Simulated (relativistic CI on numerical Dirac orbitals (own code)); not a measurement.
# What each ingredient does to the levels of Lr⁷¹⁺

Base calculation: Dirac-Coulomb-Breit CI, orbitals from a KLI potential per configuration, a model potential for QED, unscaled Slater integrals.

Configuration list (outside the closed core [Ar] 3d10): 4s2 4p2, 4s2 4p 4d, 4s 4p3, 4s2 4d2, 4p4, 4s2 4p 4f, 4s 4p2 4d, 4s2 4f2, 4s 4p2 4f, 4p2 4d2, 4s2 4d 4f, 4s 4p 4d2, 4p3 4d, 4p2 4f2, 4s 4p 4d 4f, 4p3 4f, 4s 4p 4f2, 4s2 4d 5s, 4s2 4p 5s, 4p2 4d 4f, 4s2 4f 5s, 4s2 4p 5p, 4s 4p 4d 5s, 4p3 5s, 4s2 4p 5d, 4s 4p2 5s, 4s 4p 4f 5s, 4s2 4p 5f, 4s2 4p 5g, 4p2 4d 5s, 4s 4p2 5p, 4s2 5s2, 4p2 4f 5s, 4s 4p2 5d, 4s2 4p 6s, 4s 4p2 5f. Levels of other configurations are missing.

Variants: (1) Breit term removed. Shifts of the energy above 4s2 4p2 3P_0, in eV, for the lowest level and the first level of each name with at least 55 % of one term (blank where a level changes its place among those of its configuration and J or its character, or is not in the variant):

| Level | Base | Δ(1) |
| --- | --- | --- |
| 4s2 4p2 3P_0 | 0.00 | 0.00 |
| 4s2 4p2 3P_1 | 577.94 | +5.65 |
| 4s2 4p2 1D_2 | 584.50 | +5.83 |
| 4s2 4p 4d 3F°_2 | 837.46 | +6.92 |
| 4s2 4p2 3P_2 | 1167.78 | +11.23 |
| 4s2 4p2 1S_0 | 1182.69 | +11.08 |
| 4s2 4p 4f 3G_3 | 1242.28 | +9.88 |
| 4s 4p3 3D°_3 | 1344.77 | +7.40 |
| 4s 4p3 3P°_0 | 1353.41 | +6.98 |
| 4s 4p3 1D°_2 | 1368.54 | +7.50 |
| 4s2 4p 4d 3P°_0 | 1446.07 | +12.04 |
| 4s2 4p 4d 3F°_4 | 1537.43 | +14.47 |
| 4p4 3P_2 | 1549.82 | +3.23 |
| 4s2 4p 4d 3D°_3 | 1565.59 | +14.34 |

At this charge energies of transitions that change n are usually good to better than 1 %, and those within a shell (Δn = 0) to a few per cent.

Ionisation energy from the two ground configurations alone: base 5923.1 eV; Breit term removed 5935.39 eV. The NIST ASD value (theoretical) is 5920 eV.

LS names give the leading component of a level, which can be under half, so a name can repeat, a term be missing and a line seem to break the LS rules.

Of two timed runs behind this, the shorter needed 1.8 s of wall time and the longer 3.1 s, on one thread (processor not recorded).
